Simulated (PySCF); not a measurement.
`C=C[C@H](F)C#[N+][AlH2-][CH3]`, C5H9AlFN

Geometry:
| atom | x (Å) | y (Å) | z (Å) |
| --- | --- | --- | --- |
| C1 | -2.247 | -0.931 | 0.007 |
| C2 | -2.647 | 0.320 | -0.103 |
| C3 | -1.905 | 1.496 | 0.501 |
| F4 | -2.271 | 2.671 | -0.111 |
| C5 | -0.487 | 1.252 | 0.353 |
| N6 | 0.607 | 0.940 | 0.215 |
| Al7 | 1.606 | -0.826 | 0.107 |
| C8 | 3.552 | -0.450 | -0.079 |
| H9 | -2.816 | -1.731 | -0.433 |
| H10 | -1.341 | -1.210 | 0.526 |
| H11 | -3.541 | 0.609 | -0.638 |
| H12 | -2.143 | 1.614 | 1.572 |
| H13 | 0.742 | -1.336 | -1.101 |
| H14 | 0.973 | -1.262 | 1.488 |
| H15 | 4.007 | -1.059 | -0.871 |
| H16 | 4.115 | -0.675 | 0.835 |
| H17 | 3.789 | 0.592 | -0.331 |

Computed with GIAO BHandHLYP/pcSseg-1 magnetisability, rotational g tensor and spin-rotation constants, non-relativistic, gas phase (PySCF 2.14.0). Geometry: GFN2-xTB.

Give the nuclear spin-rotation constants along the inertial axes (H = +C I·J) beside the isotropic shieldings.

Rotational constants 3.3070, 0.7546, 0.6342 GHz. A star marks the isotopologue with that one atom substituted, in its own axes.
```csv
atom,isotope,Caa (kHz),Cbb (kHz),Ccc (kHz),mean (kHz),σ (ppm)
F4,19F,1.038,0.165,0.326,0.510,410.4
N6,14N,0.123,0.152,0.123,0.133,-3.3
Al7,27Al,1.845,0.437,0.401,0.895,419.2
H9,1H,-0.335,0.048,-0.054,-0.114,25.6
H10,1H,0.144,-0.063,-0.048,0.011,25.2
H11,1H,0.115,-0.077,-0.041,-0.001,25.8
H12,1H,-0.293,-0.080,0.033,-0.113,25.8
H13,1H,-0.185,-0.032,-0.012,-0.077,27.7
H14,1H,-0.198,-0.046,0.002,-0.080,27.6
H15,1H,-0.200,-0.074,-0.039,-0.105,32.3
H16,1H,-0.218,-0.085,-0.025,-0.109,32.2
H17,1H,-0.340,-0.007,-0.071,-0.139,32.4
C1,13C*,1.139,0.300,0.139,0.526,49.5
C2,13C*,1.137,0.270,0.160,0.522,51.7
C3,13C*,0.808,0.158,0.148,0.371,108.4
C5,13C*,0.038,0.346,0.295,0.226,56.3
C8,13C*,0.334,0.066,0.059,0.153,200.8
```
For the geometry as given, no vibrational averaging.

How do the rotational constants and the g tensor change when H9, H10, H11, H12, H13, H14, H15, H16, H17 are replaced by deuterium?

Constants 2.7974, 0.6696, 0.5656 GHz; g -0.0297, -0.0102, -0.0073, against -0.0347, -0.0117, -0.0084 before.

Cost: the PySCF run behind this (17 atoms in its input) took 38 s (wall time) on one thread of Arm Neoverse V1, with a peak memory of 1 GiB. The host was shared with other jobs.
